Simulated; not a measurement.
All-electron atom: the neptunium ion Np4+ in [Hg] 5f3 6p5 6d1 (not the ground configuration).

Method: scalar-relativistic Kohn-Sham, PBE, spin-polarised, spherical densities, point nucleus; open shells are filled with parallel spins first (spin-orbit coupling, left out, can overturn this in heavy ions); computed with a radial shooting solver on a logarithmic mesh with Libxc functionals.

Energy parts (hartree):
| part | energy |
|---|---|
| total | -28763.8354 |
| kinetic | 34037.9772 |
| electron-nucleus | -72866.3662 |
| Hartree | 10544.4321 |
| exchange-correlation | -479.8784 |

Orbitals (lengths in bohr, moments of r in powers of bohr; r(90%) holds 90 % of the orbital's charge):
orbital  occ.  eigenvalue (hartree)   <1/r>  r(90%)      <r^2>
1s up       1             -4383.178   125.5  0.0249  0.0002532
1s down     1             -4383.176   125.5  0.0249  0.0002532
2s up       1             -824.2200   29.57  0.0881   0.003780
2s down     1             -824.2180   29.57  0.0881   0.003780
2p up       3             -681.8436   24.49  0.0862   0.003405
2p down     3             -681.8412   24.49  0.0862   0.003405
3s up       1             -210.0447   10.88   0.214    0.02422
3s down     1             -210.0314   10.88   0.214    0.02422
3p up       3             -170.6539   9.458   0.224    0.02611
3p down     3             -170.6399   9.458   0.224    0.02611
3d up       5             -137.1939   8.764   0.211    0.02177
3d down     5             -137.1825   8.764   0.211    0.02176
4s up       1             -55.06630   4.751   0.450     0.1116
4s down     1             -55.05604   4.750   0.450     0.1116
4p up       3             -42.21174   4.163   0.490     0.1307
4p down     3             -42.20284   4.163   0.490     0.1307
4d up       5             -29.51795   3.761   0.520     0.1425
4d down     5             -29.50810   3.761   0.520     0.1425
4f up       7             -16.13800   3.419   0.537     0.1411
4f down     7             -16.12365   3.419   0.537     0.1410
5s up       1             -13.54068   2.148   0.920     0.4757
5s down     1             -13.49428   2.152   0.919     0.4744
5p up       3              -9.54876   1.850    1.04     0.6060
5p down     3              -9.48940   1.855    1.04     0.6035
5d up       5              -5.40135   1.541    1.25     0.8363
5d down     5              -5.32640   1.547    1.24     0.8304
6s up       1              -3.31607  0.9418    1.98      2.188
6s down     1              -3.20743  0.9424    1.98      2.190
6p up       3              -2.29360  0.7714    2.38      3.133
6p down     2              -2.18840  0.7670    2.40      3.175
5f up       3              -1.64630   1.036    1.96      1.870
5f down     0              -1.54840   1.041    1.96      1.871
6d up       1              -1.29446  0.5656    3.24      5.667
6d down     0              -1.21214  0.5516    3.32      5.917
7s up       0              -1.18705  0.4361    4.12      9.610
7s down     0              -1.13192  0.4291    4.15      9.827
7p up       0              -0.90813  0.3612    4.92      13.82
6f up       0              -0.60562  0.3294    5.59      16.90

The highest occupied level is 6d up at -35.224 eV. The configuration is held as typed, so some empty levels lie below it. The density falls to 0.001 e/bohr^3 at r = 3.59 bohr.

The calculation behind this took 0.56 s (wall time) on one thread (processor not recorded).
